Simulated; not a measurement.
The numbers below are computed, except where a source is named.
The radon ion Rn28+, 58 electrons, occupied as [Kr] 4d10 4f12. Level of theory: scalar-relativistic Kohn-Sham, LDA (Slater exchange, VWN5 correlation), spin-polarised, spherical densities, finite nucleus; open shells are filled with parallel spins first (spin-orbit coupling, left out, can overturn this in heavy ions); Fermi nuclear charge, rms radius 5.6915 fm (a radial shooting solver on a logarithmic mesh with Libxc functionals).

Normalised radial functions P(r) = r R(r), r in bohr:

r,4p up,4d up
0.001071,0.0094,0.0001
0.001373,0.0141,0.0001
0.001745,0.0208,0.0002
0.002236,0.0309,0.0004
0.002842,0.0454,0.0007
0.003642,0.0673,0.0013
0.00463,0.0978,0.0025
0.005934,0.1425,0.0048
0.007543,0.2026,0.0089
0.009666,0.2861,0.0169
0.01229,0.3895,0.0311
0.01575,0.5172,0.0574
0.02002,0.6485,0.1013
0.02565,0.7633,0.1769
0.03261,0.8064,0.2917
0.04179,0.7133,0.4638
0.05312,0.4299,0.6791
0.06808,-0.0717,0.9170
0.08654,-0.6540,1.0807
0.1109,-1.0949,1.0467
0.141,-1.0489,0.6882
0.1807,-0.3435,-0.0451
0.2297,0.7484,-0.9264
0.2943,1.6892,-1.6372
0.3741,1.9053,-1.8104
0.4794,1.4215,-1.4367
0.6095,0.7322,-0.8335
0.781,0.2375,-0.3238
0.9929,0.0477,-0.0822
1.272,0.0047,-0.0110

4p up: eigenvalue -1571.6 eV, 2 radial nodes at r = 0.0660, 0.196 bohr, <r> = 0.374 bohr, 90 % of the charge inside 0.538 bohr. 4d up: eigenvalue -1291.0 eV, 1 radial node at r = 0.178 bohr, <r> = 0.385 bohr, 90 % of the charge inside 0.567 bohr.

The run behind this took 0.21 s of wall time on one thread (processor not recorded).
